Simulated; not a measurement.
# Nudged elastic band run: BFH$_{2}$Se

Input file:

```yaml
crystal:
  periodic: [false, false, false]
  atoms:
    - { symbol: F, position_ang: [-0.263548, -1.628286, 0.833895] }
    - { symbol: B, position_ang: [-0.270699, -0.53387, 0.094378] }
    - { symbol: Se, position_ang: [1.104464, 0.787625, 0.410164] }
    - { symbol: H, position_ang: [-1.123141, -0.390514, -0.74622] }
    - { symbol: H, position_ang: [0.602824, 1.691445, -0.633617] }
magnetization:
  spin_polarized: true
basis:
  gaussian: { orbitals: def2-SVP }
hamiltonian:
  xc: pbe0
neb:
  order_check: false
  images: 9
  f_tol: 0.03
  max_iterations: 60
  final_atoms:
    - { symbol: F, position_ang: [0.57626955, -1.51148836, 1.41312877] }
    - { symbol: B, position_ang: [-0.35487326, -1.33508183, 0.51425411] }
    - { symbol: Se, position_ang: [-0.50879265, 0.29531594, -0.52079269] }
    - { symbol: H, position_ang: [-1.67998027, -0.19643776, -1.25931702] }
    - { symbol: H, position_ang: [2.01727664, 2.67409202, -0.18867317] }
  initial_path:
    images:
      - { positions_ang: [[-0.263548, -1.628286, 0.833895], [-0.270699, -0.53387, 0.094378], [1.104464, 0.787625, 0.410164], [-1.123141, -0.390514, -0.74622], [0.602824, 1.691445, -0.633617]] }
      - { positions_ang: [[-0.20532517, -1.60712177, 0.9298012], [-0.32651095, -0.52870372, 0.16197846], [1.01313299, 0.74211382, 0.17856354], [-1.07111799, -0.36202632, -0.86322435], [0.63972113, 1.68213799, -0.44851885]] }
      - { positions_ang: [[-0.14710235, -1.58595753, 1.02570739], [-0.38232291, -0.52353744, 0.22957892], [0.92180198, 0.69660264, -0.05303693], [-1.01909498, -0.33353865, -0.9802287], [0.67661825, 1.67283097, -0.26342069]] }
      - { positions_ang: [[-0.08887952, -1.5647933, 1.12161359], [-0.43813486, -0.51837116, 0.29717938], [0.83047097, 0.65109147, -0.28463739], [-0.96707197, -0.30505097, -1.09723304], [0.71351538, 1.66352396, -0.07832254]] }
      - { positions_ang: [[-0.03065669, -1.54362907, 1.21751979], [-0.49394682, -0.51320488, 0.36477984], [0.73913996, 0.60558029, -0.51623785], [-0.91504895, -0.27656329, -1.21423739], [0.75041251, 1.65421694, 0.10677561]] }
      - { positions_ang: [[0.02756613, -1.52246483, 1.31342598], [-0.54975877, -0.50803859, 0.4323803], [0.64780895, 0.56006911, -0.74783832], [-0.86302594, -0.24807561, -1.33124174], [0.78730963, 1.64490993, 0.29187377]] }
      - { positions_ang: [[0.13730682, -1.52026954, 1.33336654], [-0.51078167, -0.67344724, 0.44875506], [0.41648863, 0.50711848, -0.70242919], [-1.02641681, -0.23774804, -1.3168568], [1.03330304, 1.85074635, 0.19576438]] }
      - { positions_ang: [[0.2470475, -1.51807425, 1.3533071], [-0.47180457, -0.83885589, 0.46512983], [0.18516831, 0.45416784, -0.65702007], [-1.18980768, -0.22742047, -1.30247185], [1.27929644, 2.05658277, 0.09965499]] }
      - { positions_ang: [[0.35678818, -1.51587895, 1.37324766], [-0.43282747, -1.00426454, 0.48150459], [-0.04615201, 0.40121721, -0.61161094], [-1.35319854, -0.2170929, -1.28808691], [1.52528984, 2.26241918, 0.0035456]] }
      - { positions_ang: [[0.46652887, -1.51368366, 1.39318822], [-0.39385036, -1.16967318, 0.49787935], [-0.27747233, 0.34826657, -0.56620182], [-1.51658941, -0.20676533, -1.27370197], [1.77128324, 2.4682556, -0.09256378]] }
      - { positions_ang: [[0.57626955, -1.51148836, 1.41312877], [-0.35487326, -1.33508183, 0.51425411], [-0.50879265, 0.29531594, -0.52079269], [-1.67998027, -0.19643776, -1.25931702], [2.01727664, 2.67409202, -0.18867317]] }
```

Command:

```bash
$ dft run input.yaml --threads 2 --pin off --max-ram 3072MiB --backend cpu --events-out ev --progress --plain --runs-dir out
```

Output, in part (warnings, iteration lines, the closing report on the highest movable image, with atoms numbered from 0):

```
NEB end point (image 0): max|allowed force component| = 5.097e-3 eV/Å (the criterion of neb.relax_end_points is 1.000e-2)
NEB end point (image 10): max|allowed force component| = 8.170e-3 eV/Å (the criterion of neb.relax_end_points is 1.000e-2)
NEB iter   1: max|band force component| = 2.902e1 eV/Å  barrier→ = 7.7960 eV  barrier← = 3.2597 eV  Δτ_max = 0.2000 Å  (842 SCF iters)
NEB iter   2: max|band force component| = 7.327e0 eV/Å  barrier→ = 4.8601 eV  barrier← = 0.3238 eV  Δτ_max = 0.2000 Å  (403 SCF iters)
NEB iter   3: max|band force component| = 3.399e0 eV/Å  barrier→ = 4.7642 eV  barrier← = 0.2279 eV  Δτ_max = 0.2000 Å  (312 SCF iters)
NEB iter   4: max|band force component| = 1.611e0 eV/Å  barrier→ = 4.7262 eV  barrier← = 0.1898 eV  Δτ_max = 0.1973 Å  (335 SCF iters)
NEB iter   5: max|band force component| = 2.145e0 eV/Å  barrier→ = 4.8418 eV  barrier← = 0.3054 eV  Δτ_max = 0.0990 Å  (291 SCF iters)
NEB iter   6: max|band force component| = 1.369e0 eV/Å  barrier→ = 4.8070 eV  barrier← = 0.2706 eV  Δτ_max = 0.0999 Å  (286 SCF iters)
NEB iter   7: max|band force component| = 6.239e-1 eV/Å  barrier→ = 4.7585 eV  barrier← = 0.2221 eV  Δτ_max = 0.1359 Å  (289 SCF iters)
NEB iter   8: max|band force component| = 8.432e-1 eV/Å  barrier→ = 4.6508 eV  barrier← = 0.1145 eV  Δτ_max = 0.0683 Å  (290 SCF iters)
NEB iter   9: max|band force component| = 5.465e-1 eV/Å  barrier→ = 4.6470 eV  barrier← = 0.1107 eV  Δτ_max = 0.0656 Å  (297 SCF iters)
NEB iter  10: max|band force component| = 2.493e-1 eV/Å  barrier→ = 4.6367 eV  barrier← = 0.1003 eV  CI = image 8  Δτ_max = 0.1367 Å  (273 SCF iters)
NEB iter  11: max|band force component| = 1.642e-1 eV/Å  barrier→ = 4.6675 eV  barrier← = 0.1312 eV  CI = image 8  Δτ_max = 0.1359 Å  (291 SCF iters)
NEB iter  12: max|band force component| = 2.823e-1 eV/Å  barrier→ = 4.7013 eV  barrier← = 0.1649 eV  CI = image 8  Δτ_max = 0.0678 Å  (297 SCF iters)
NEB iter  13: max|band force component| = 1.522e-1 eV/Å  barrier→ = 4.7063 eV  barrier← = 0.1699 eV  CI = image 8  Δτ_max = 0.0725 Å  (290 SCF iters)
NEB iter  14: max|band force component| = 1.276e-1 eV/Å  barrier→ = 4.7070 eV  barrier← = 0.1706 eV  CI = image 8  Δτ_max = 0.0802 Å  (293 SCF iters)
NEB iter  15: max|band force component| = 1.644e-1 eV/Å  barrier→ = 4.7054 eV  barrier← = 0.1691 eV  CI = image 8  Δτ_max = 0.0397 Å  (258 SCF iters)
NEB iter  16: max|band force component| = 1.190e-1 eV/Å  barrier→ = 4.7058 eV  barrier← = 0.1694 eV  CI = image 8  Δτ_max = 0.0403 Å  (276 SCF iters)
NEB iter  17: max|band force component| = 6.304e-2 eV/Å  barrier→ = 4.7059 eV  barrier← = 0.1696 eV  CI = image 8  Δτ_max = 0.0201 Å  (260 SCF iters)
NEB iter  18: max|band force component| = 1.825e-2 eV/Å  barrier→ = 4.7060 eV  barrier← = 0.1697 eV  CI = image 8  Δτ_max = 0.0000 Å  (625 SCF iters)
Total energy: -68750.64398538 eV, -2526.5395656023 hartree
Atom 0 at     0.574507    -1.201195     1.486093 Å, force     0.001123     0.000913     0.003817 eV/Å
Atom 1 at    -0.207926    -0.986476     0.466617 Å, force     0.002173    -0.010202     0.004428 eV/Å
Atom 2 at    -0.133429     0.589176    -0.638081 Å, force     0.001027     0.012907     0.003428 eV/Å
Atom 3 at    -1.333323     0.011167    -1.477770 Å, force    -0.013346    -0.005580    -0.014279 eV/Å
Atom 4 at     1.150071     1.513728     0.121741 Å, force     0.009023     0.001962     0.002605 eV/Å
Dipole moment:    -0.069248     0.049383    -0.107132 e Å
```

The forces met the threshold. The profile has 2 maxima (images 2, 8) with wells between them (image 5): this band takes more than one step, which may be the mechanism or a detour left from its start path. Neighbouring images differ by up to 2.4 eV, so the band resolves the path poorly. A vibrational analysis at the climbing image gives one clearly imaginary mode, 360i cm⁻¹: a first-order saddle point.

Final band (atoms are numbered from 1 in the order of the input):

```json
{"image": "0", "path coordinate (Å)": "0.00", "energy (eV)": "0.00", "B2–H4 (Å)": "1.21", "Se3–H5 (Å)": "1.47", "Se3–H4 (Å)": "2.77"}
{"image": "1", "path coordinate (Å)": "0.55", "energy (eV)": "0.19", "B2–H4 (Å)": "1.21", "Se3–H5 (Å)": "1.47", "Se3–H4 (Å)": "2.81"}
{"image": "2", "path coordinate (Å)": "1.11", "energy (eV)": "0.50", "B2–H4 (Å)": "1.21", "Se3–H5 (Å)": "1.47", "Se3–H4 (Å)": "2.84"}
{"image": "3", "path coordinate (Å)": "1.66", "energy (eV)": "0.49", "B2–H4 (Å)": "1.21", "Se3–H5 (Å)": "1.47", "Se3–H4 (Å)": "2.81"}
{"image": "4", "path coordinate (Å)": "2.21", "energy (eV)": "0.16", "B2–H4 (Å)": "1.20", "Se3–H5 (Å)": "1.47", "Se3–H4 (Å)": "2.74"}
{"image": "5", "path coordinate (Å)": "2.76", "energy (eV)": "0.13", "B2–H4 (Å)": "1.22", "Se3–H5 (Å)": "1.47", "Se3–H4 (Å)": "2.49"}
{"image": "6", "path coordinate (Å)": "3.32", "energy (eV)": "1.89", "B2–H4 (Å)": "1.49", "Se3–H5 (Å)": "1.47", "Se3–H4 (Å)": "2.10"}
{"image": "7", "path coordinate (Å)": "3.87", "energy (eV)": "4.29", "B2–H4 (Å)": "2.03", "Se3–H5 (Å)": "1.54", "Se3–H4 (Å)": "1.90"}
{"image": "8", "path coordinate (Å)": "4.42", "energy (eV)": "4.71", "B2–H4 (Å)": "2.46", "Se3–H5 (Å)": "1.75", "Se3–H4 (Å)": "1.57"}
{"image": "9", "path coordinate (Å)": "5.41", "energy (eV)": "4.54", "B2–H4 (Å)": "2.49", "Se3–H5 (Å)": "2.97", "Se3–H4 (Å)": "1.47"}
{"image": "10", "path coordinate (Å)": "6.39", "energy (eV)": "4.54", "B2–H4 (Å)": "2.49", "Se3–H5 (Å)": "3.49", "Se3–H4 (Å)": "1.47"}
```

Time of the run: 4.2 min on 2 threads of Arm Neoverse V2, on a shared host, peak memory 0.2 GiB.
